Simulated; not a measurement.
Pd V, 42 electrons, occupied as [Kr] 4d5.75 5s0.25 (fractional occupations, a model configuration).

Method: Dirac Kohn-Sham, PBE, spin-unpolarised, spherical densities, point nucleus; open shells are shared between the two j in proportion to 2j + 1; computed with a radial shooting solver on a logarithmic mesh with Libxc functionals.

Energy parts (eV):
| part | energy |
|---|---|
| total | -137216.698 |
| kinetic | 143337.905 |
| electron-nucleus | -330103.291 |
| Hartree | 53416.976 |
| exchange-correlation | -3868.287 |

Orbitals (lengths in bohr, moments of r in powers of bohr; <r^-3> diverges for s and p1/2; r(90%) holds 90 % of the orbital's charge):
orbital	occ.	eigenvalue (eV)	<r^-3>	r(90%)	<1/r>	<r^4>	small-component weight
1s1/2	2	-24214.05	-	0.0571	48.24	4.883e-06	2.83e-02
2s1/2	2	-3587.382	-	0.214	11.09	0.0008734	5.91e-03
2p1/2	2	-3331.860	-	0.192	11.07	0.0005711	5.92e-03
2p3/2	4	-3172.470	3252	0.199	10.43	0.0006543	5.69e-03
3s1/2	2	-696.9949	-	0.559	3.864	0.04155	1.65e-03
3p1/2	2	-596.1946	-	0.560	3.768	0.04147	1.59e-03
3p3/2	4	-568.3891	576.4	0.575	3.613	0.04626	1.53e-03
3d3/2	4	-390.0497	87.83	0.564	3.446	0.04284	1.42e-03
3d5/2	6	-384.5020	82.90	0.568	3.406	0.04435	1.40e-03
4s1/2	2	-144.4314	-	1.35	1.485	1.423	4.21e-04
4p1/2	2	-112.6795	-	1.46	1.374	1.931	3.71e-04
4p3/2	4	-107.9639	98.00	1.50	1.327	2.149	3.55e-04
4d3/2	2.3	-58.7627	10.27	1.89	1.068	5.430	2.43e-04
4d5/2	3.45	-58.1280	9.648	1.91	1.057	5.619	2.39e-04
5s1/2	0.25	-42.3880	-	3.18	0.5871	43.96	9.36e-05

The highest occupied level is 5s1/2 at -42.388 eV. Summed over all electrons, <r^2> = 23.71 bohr^2, which gives a Langevin (diamagnetic) susceptibility term of -18.8 x 10^-6 cm^3/mol. The density falls to 0.001 e/bohr^3 at r = 3.09 bohr.

Time and hardware: the calculation behind this needed 0.1 s (wall time) on one thread (processor not recorded).
